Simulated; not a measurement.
Cu(NCMe)(vinyl) (C₄H₆CuN), 12 atoms. Hardware: 4 threads of Arm Neoverse V1 on a shared host.

Correlated methods freeze 14 core orbitals.

(1) How many basis functions does each of these runs have, and roughly what does it cost? ωB97X-V/def2-TZVP, charge 0 singlet, energy, from earlier orbitals; PBE0-D4/def2-SVP, charge 0 singlet, energy, from earlier orbitals; HF/STO-3G, charge 0 singlet, energy; PBE-D4/def2-TZVP, charge 0 singlet, energy and forces, from earlier orbitals; revPBE-D4/def2-TZVP, charge 0 singlet, energy, from earlier orbitals; CCSD(T)/def2-SVP, charge 0 singlet, energy, from earlier orbitals; r2SCAN-D4/def2-SVP, charge 0 singlet, relaxation, 13 steps; PBE-D4/def2-SVP, charge 0 singlet, energy, from earlier orbitals; BLYP-D4/def2-TZVP, charge 0 singlet, energy, from earlier orbitals; r2SCAN-D4/def2-TZVP, charge 0 singlet, energy, from earlier orbitals; MP2/def2-TZVP, charge 0 singlet, energy, from earlier orbitals; PBE0-D4/def2-TZVP, charge 0 singlet, energy, from earlier orbitals.

Answers

(1) Other jobs shared the machine, so times can vary by a factor of up to 3. A dash marks memory too small to be measured apart from the calling script's.

```json
{"run": "HF/STO-3G, charge 0 singlet, energy", "functions": "49", "fitting or Cholesky vectors": "586", "wall time": "0.65 s", "peak host memory (GiB)": "–"}
{"run": "PBE-D4/def2-SVP, charge 0 singlet, energy, from earlier orbitals", "functions": "131", "fitting or Cholesky vectors": "1536", "wall time": "1.7 s", "peak host memory (GiB)": "–"}
{"run": "PBE0-D4/def2-SVP, charge 0 singlet, energy, from earlier orbitals", "functions": "131", "fitting or Cholesky vectors": "1387", "wall time": "2.2 s", "peak host memory (GiB)": "–"}
{"run": "revPBE-D4/def2-TZVP, charge 0 singlet, energy, from earlier orbitals", "functions": "236", "fitting or Cholesky vectors": "1592", "wall time": "3.1 s", "peak host memory (GiB)": "–"}
{"run": "BLYP-D4/def2-TZVP, charge 0 singlet, energy, from earlier orbitals", "functions": "236", "fitting or Cholesky vectors": "1592", "wall time": "3.3 s", "peak host memory (GiB)": "–"}
{"run": "PBE-D4/def2-TZVP, charge 0 singlet, energy and forces, from earlier orbitals", "functions": "236", "fitting or Cholesky vectors": "1592", "wall time": "3.6 s", "peak host memory (GiB)": "–"}
{"run": "MP2/def2-TZVP, charge 0 singlet, energy, from earlier orbitals", "functions": "236", "fitting or Cholesky vectors": "1752", "wall time": "4.6 s", "peak host memory (GiB)": "0.57"}
{"run": "PBE0-D4/def2-TZVP, charge 0 singlet, energy, from earlier orbitals", "functions": "236", "fitting or Cholesky vectors": "1681", "wall time": "5.5 s", "peak host memory (GiB)": "0.7"}
{"run": "r2SCAN-D4/def2-TZVP, charge 0 singlet, energy, from earlier orbitals", "functions": "236", "fitting or Cholesky vectors": "1592", "wall time": "7 s", "peak host memory (GiB)": "–"}
{"run": "ωB97X-V/def2-TZVP, charge 0 singlet, energy, from earlier orbitals", "functions": "236", "fitting or Cholesky vectors": "1670", "wall time": "12 s", "peak host memory (GiB)": "0.86"}
{"run": "CCSD(T)/def2-SVP, charge 0 singlet, energy, from earlier orbitals", "functions": "131", "fitting or Cholesky vectors": "1387", "wall time": "23 s", "peak host memory (GiB)": "0.88"}
{"run": "r2SCAN-D4/def2-SVP, charge 0 singlet, relaxation, 13 steps", "functions": "131", "fitting or Cholesky vectors": "1536", "wall time": "31 s", "peak host memory (GiB)": "–"}
```
